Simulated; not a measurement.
Gas-phase electronic energies from the program, PBE0-D4/def2-TZVP geometries. CCSD(T)/CBS is the MP2 limit (def2-TZVPP, def2-QZVPP) plus CCSD(T) − MP2 in def2-TZVPP, frozen cores. Functionals use def2-TZVPP. B3LYP here is the variant with VWN-RPA as its local correlation; programs differ in this. Scalar relativity is left out up to krypton. One conformer a species, not always the lowest.

`C[S][Zn][Cl]` + `OC(F)CF` → `CC(O)(F)CF` + `[SH][Zn][Cl]`  (formal exchange of groups at a C–S bond)

```csv
level,ΔE (kcal/mol)
B97M-V,-13.2
B3LYP-D4,-10.8
r2SCAN0-D4,-12.7
BHLYP-D4,-11.9
BLYP,-9.3
r2SCAN,-12.2
RPA@PBE/def2-TZVPP,-12.5
CCSD(T)/def2-SVP,-15.2
```

(1) What does CCSD(T)/CBS give? (Estimate.)

Largest T1 diagnostic among the species: 0.014.

Results:

(1) The calculation gave: -12.6 kcal/mol. The listed levels differ from it by -0.6, 1.8, -0.1, 0.7, 3.3, 0.4, 0.1, -2.6 kcal/mol.

Leaving LDA and LC-ωPBE aside and taking each functional with its dispersion term where it has one, the values, not all of them listed here, spread over 3.4 kcal/mol, from B97M-V to BLYP-D4. LDA lies −3.5 kcal/mol from PBE without D4. At CCSD(T), def2-SVP lies −2.7 kcal/mol from the extrapolated value and def2-TZVPP −0.4 kcal/mol.

CCSD(T)/CBS has its own doubt, a few kJ/mol, so smaller differences from it don't rank the levels.

Wall-clock times of runs on species here (4 to 12 atoms): BLYP-D4/def2-TZVPP single point (4 runs), 0.85 to 2.3 s each; CCSD(T)/def2-TZVPP single point (2 runs), 2.3 to 6.1 min each. They ran on 2 to 4 threads of Arm Neoverse V2 or Intel Xeon 6975P-C (where recorded). Some hosts were shared, and the program was a development build.
